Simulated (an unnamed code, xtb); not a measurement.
System: TaH, charge 0, multiplicity 3. SMILES: [TaH]

Atoms: Ta1, H2. Bonds: Ta1-H2.

Optimised bond lengths (Å) and angles (degrees) at several levels: GFN-FF with xtb; GFN1-xTB with xtb; SVWN5/def2-TZVP with the unnamed code; B3LYP-D3(BJ)/def2-TZVP with the unnamed code; PBE0/def2-TZVP with the unnamed code. The DFT runs are unrestricted, with ⟨S²⟩ = 2.18 (SVWN5), 2.01 (B3LYP-D3(BJ)) and 2.45 (PBE0) against 2 for a pure triplet, so the PBE0 solution is strongly spin-contaminated.

| coordinate | GFN-FF | GFN1-xTB | SVWN5/def2-TZVP | B3LYP-D3(BJ)/def2-TZVP | PBE0/def2-TZVP |
|---|---|---|---|---|---|
| Ta1-H2 | 1.592 | 1.715 | 1.741 | 1.746 | 1.749 |
